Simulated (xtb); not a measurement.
xtb input:

```bash
xtb mol.xyz --gfn 1 --sp --chrg 1 --uhf 0
```
mol.xyz:
```
2

C     -0.00000000    -0.00000000    -0.63123353
N      0.00000000     0.00000000     0.54105731
```

### Question
Predict the final energy.

### Answer
-4.48031 Eh (GFN1-xTB).

This is the closed-shell ¹Σ⁺ singlet, the ground state of CN⁺. It has strong multireference character and a low-lying triplet, which single-reference DFT can wrongly place below it.
